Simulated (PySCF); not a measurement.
Stepwise substitution at one centre (In N(CH3)2-H). All species are isolated molecules in the gas phase. One relaxed conformer stands for each flexible species; it need not be the lowest. Strings in code marks are SMILES.

Level of theory: PBE-D3(BJ)/def2-TZVP // CAM-B3LYP-D3(BJ)/def2-SVP in PySCF. All candidates: neutral, multiplicity 1. 

- HOMO = -6.99 eV
- LUMO = -2.65 eV
- HOMO–LUMO gap = 4.35 eV

Task: Say which member has these values.
(A) `C[N](C)[In]([N](C)C)[N](C)C`
(B) `[InH3]`
(C) `C[N](C)[InH][N](C)C` (C–N–In–N torsion -170°, N–In–N–C torsion 9°)
(D) `C[N](C)[InH2]`

Result: B, `[InH3]`. The others give `C[N](C)[In]([N](C)C)[N](C)C`: -4.38 eV, -1.56 eV, 2.82 eV; `C[N](C)[InH][N](C)C` (C–N–In–N torsion -170°, N–In–N–C torsion 9°): -4.40 eV, -1.32 eV, 3.07 eV; `C[N](C)[InH2]`: -4.83 eV, -1.88 eV, 2.94 eV
